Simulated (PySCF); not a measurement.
A PySCF script (with the pyscf-properties extension) for the NMR shieldings of `CC(C)(C)C1CCCC1`, C₉H₁₈, on a PBE0-D3(BJ)/def2-SVP geometry:

```python
import basis_set_exchange as bse
import numpy as np
from pyscf import gto, dft
from pyscf.prop import nmr

atoms = """
C    -1.705889   -1.616335   -0.104708
C    -1.225663   -0.174748    0.089836
C    -2.093981    0.747770   -0.771182
C    -1.399201    0.210864    1.561292
C     0.243319   -0.066025   -0.377441
C     1.270430   -0.945359    0.343362
C     2.629554   -0.422351   -0.138591
C     2.389077    1.047899   -0.555394
C     0.901013    1.315326   -0.295844
H    -1.150952   -2.319764    0.534235
H    -1.578480   -1.937703   -1.151178
H    -2.774151   -1.709655    0.147753
H    -3.159257    0.633092   -0.514871
H    -1.979071    0.513524   -1.841934
H    -1.829899    1.806300   -0.627028
H    -1.094971    1.251074    1.752600
H    -0.816939   -0.442342    2.228788
H    -2.456952    0.119267    1.854243
H     0.248716   -0.366430   -1.444238
H     1.173806   -0.802014    1.432635
H     1.138107   -2.019663    0.147839
H     3.404249   -0.518709    0.636858
H     2.980682   -1.011811   -0.999860
H     3.033432    1.751689   -0.007453
H     2.620214    1.185762   -1.623138
H     0.473597    2.043818   -1.000509
H     0.761721    1.727756    0.717538
"""
names = dict.fromkeys(["C", "H"], "pcSseg-1")
basis = {el: gto.basis.parse(bse.get_basis(n, elements=[el], fmt="nwchem")) for el, n in names.items()}
mol = gto.M(atom=atoms, basis=basis, charge=0, verbose=0)
mf = dft.RKS(mol, xc="PBE0")
mf.grids.level = 2
mf.grids.alignment = dft.numint.BLKSIZE   # the property module wants whole blocks of grid points
mf.conv_tol = 1e-9
mf.kernel()

calc = nmr.RKS(mf)   # GIAO
C = mf.mo_coeff
Co = C[:, mf.mo_occ > 0]
resp = mf.gen_response(singlet=True, hermi=2)
def vind(x):   # induced exchange potential for any number of trial vectors
    d = np.einsum("pi,xij,qj->xpq", C, 2 * x.reshape(-1, C.shape[1], Co.shape[1]), Co, optimize=True)
    return np.einsum("xpq,pi,qj->xij", resp(d - d.transpose(0, 2, 1)), C, Co, optimize=True).ravel()
mo1, _ = nmr.rhf.solve_mo1(calc, with_cphf=vind)
sigma = calc.kernel(mo1)
for i, s in enumerate(sigma):   # ppm
    print("%2d %-2s %9.2f" % (i, mol.atom_pure_symbol(i), np.trace(s) / 3))
```

**Question.** What does it print?

**Answer.** 
```
 0 C     151.47
 1 C     153.16
 2 C     151.52
 3 C     162.39
 4 C     130.48
 5 C     154.79
 6 C     159.28
 7 C     159.24
 8 C     154.79
 9 H      30.11
10 H      30.43
11 H      30.45
12 H      30.45
13 H      30.43
14 H      30.12
15 H      30.36
16 H      30.36
17 H      30.71
18 H      30.15
19 H      30.18
20 H      29.76
21 H      29.65
22 H      29.71
23 H      29.64
24 H      29.71
25 H      29.77
26 H      30.18
```

These numbers come from an equivalent density-fitted implementation of the same equations, which agrees with the script to about 0.01 ppm for H and up to a few tenths of a ppm for heavy atoms, so last digits may differ.

**Question.** Turn these shieldings into chemical shifts. Scale: ¹³C (σ = 184.41 ppm) and ¹H (σ = 31.27 ppm) against TMS (reference shieldings calculated alike).

**Answer.** Averaging equivalent atoms: C 4: 53.9; C 1: 31.2; C 5/8: 29.6; C 0/2/3: 29.3; C 6/7: 25.1; H 21/23: 1.62; H 22/24: 1.55; H 20/25: 1.50; H 18: 1.12; H 19/26: 1.08; H 9/10/11/12/13/14/15/16/17: 0.89 ppm. 

Size and cost of the density-fitted run: 243 basis functions, 120 s wall time on 1 thread of an Arm Neoverse N1, shared host.
